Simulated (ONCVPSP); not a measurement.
## S (Z = 16): what ONCVPSP 4.0.1 does with a changed input

Command:

```bash
oncvpsp.x < S.dat > S.out
```

Input:

```
# ATOM AND REFERENCE CONFIGURATION
# atsym  z   nc   nv     iexc    psfile
  S 16.00    3    2        4      upf
#
#   n    l    f
    1    0    2.00
    2    0    2.00
    2    1    6.00
    3    0    2.00
    3    1    4.00
#
# PSEUDOPOTENTIAL AND OPTIMIZATION
# lmax
    0
#
#   l,   rc,      ep,       ncon, nbas, qcut
    0    1.15    0.00    4    8    7.20
    1    1.30    0.00    5    9    6.20
#
# LOCAL POTENTIAL
# lloc, lpopt,  rc(5),   dvloc0
    4    1    0.70    0.00
#
# VANDERBILT-KLEINMAN-BYLANDER PROJECTORs
# l, nproj, debl
    0    2    0.90
    1    2    1.70
#
# MODEL CORE CHARGE
# icmod, fcfact, rcfact
    3    3.25    1.20
#
# LOG DERIVATIVE ANALYSIS
# epsh1, epsh2, depsh
   -2.00    5.00    0.02
#
# OUTPUT GRID
# rlmax, drl
    6.00    0.01
#
# TEST CONFIGURATIONS
# ncnf
    4
# nvcnf
#   n    l    f
    2
    3    0    2.00
    3    1    3.00
#
    2
    3    0    2.00
    3    1    2.00
#
    2
    3    0    2.00
    3    1    1.00
#
    2
    3    0    2.00
    3    1    3.50
#
```

This is an input that runs to its end, with one change: lmax lowered by one with the lists unchanged. The unchanged file is no sound one. Note: ghosts flagged at negative energy: s at -203.7 eV; GHOST(+) flags only above 600 eV. A true bound ghost makes a file unfit for plane-wave use.

Task: How does the run end?

Result: The program refuses the input: "Read ERROR, input data file line 18".

```
ONCVPSP  (Optimized Norm-Conservinng Vanderbilt PSeudopotential)
scalar-relativistic version 4.0.1

Read ERROR, input data file line  18
Program will stop
```
